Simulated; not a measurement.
Reactions of `C[O][Ge]([OH])([SiH3])[Cl]`.

Computed with an electronic-structure code on PBE0-D4/def2-TZVP structures; ΔE is electronic, products minus reactants. CCSD(T)/CBS adds triple-zeta CCSD(T) − MP2 to the extrapolated MP2 energy (def2 sets, frozen cores). This one scheme is used for every species. Double bonds are as drawn, so ΔE can hold a change between cis and trans. DFT in def2-TZVPP. Elements past krypton have def2 core potentials. For Ge, Sn outer-core shells are correlated without core-valence functions, which leaves a few kJ/mol of doubt a bond. Scalar relativity is left out up to krypton. One conformer a species, not always the lowest.

```tsv
reaction	CCSD(T)/CBS(def2) (kJ/mol)
`C[O][Ge]([OH])([SiH3])[Cl]` → `[OH][GeH2][CH2][SiH](O)Cl`	?
`C[O][Ge]([OH])([SiH3])[Cl]` + `C=N[SiH2]N` → `C=N[SiH2]N[SiH3]` + `C[O][GeH]([OH])[Cl]`	-33
`C[O][Ge]([OH])([SiH3])[Cl]` → `C[O][GeH]([Cl])[O][SiH3]`	?
`C[O][Ge]([OH])([SiH3])[Cl]` + `[SH][SnH2][Cl]` → `C[S][SnH2][Cl]` + `[OH][Ge]([OH])([SiH3])[Cl]`	-44
`C[O][Ge]([OH])([SiH3])[Cl]` → `C[O][Ge][Cl]` + `O[SiH3]`	11
`C[O][Ge]([OH])([SiH3])[Cl]` + `C/N=C(\C)[SiH3]` → `C/C([SiH3])=N\[SiH3]` + `C[O][Ge]([CH3])([OH])[Cl]`	?
`C[O][Ge]([OH])([SiH3])[Cl]` → `C[O][Ge][OH]` + `[SiH3]Cl`	44
`C[O][Ge]([OH])([SiH3])[Cl]` + H₂O → `[OH][Ge]([OH])([SiH3])[Cl]` + CH₃OH	5
`C[O][Ge]([OH])([SiH3])[Cl]` + `CO[CH2][AlH2]` → `C[O][GeH]([OH])[Cl]` + `CO[CH2][AlH][SiH3]`	19
`C[O][Ge]([OH])([SiH3])[Cl]` + `O[SiH2]N[SiH2]Cl` → `O[SiH2]N[SiH2][SiH3]` + `C[O][Ge]([OH])([Cl])[Cl]`	65
```

Question: Fill in the missing values. (Estimate.)

Answer: The calculation gave: `C[O][Ge]([OH])([SiH3])[Cl]` → `[OH][GeH2][CH2][SiH](O)Cl`: -170.1 kJ/mol; `C[O][Ge]([OH])([SiH3])[Cl]` → `C[O][GeH]([Cl])[O][SiH3]`: -80.4 kJ/mol; `C[O][Ge]([OH])([SiH3])[Cl]` + `C/N=C(\C)[SiH3]` → `C/C([SiH3])=N\[SiH3]` + `C[O][Ge]([CH3])([OH])[Cl]`: -85.7 kJ/mol.

Largest T1 diagnostic: 0.015, for `C[O][Ge][OH]`.

Wall-clock times of runs on species here (3 to 14 atoms): PBE0-D4/def2-TZVPP single point (23 runs), 0.2 to 10 s each on 2 to 4 threads, plus one NVIDIA H100 GPU for 6 of the runs; PBE0-D4/def2-TZVP vibrational analysis (12 runs), 0.8 s to 5.9 min each on 2 to 4 threads. They ran on various AMD EPYC, Arm Neoverse and Intel Xeon processors (where recorded). Some hosts and some GPUs were shared, so the times are rough. The program was a development build.
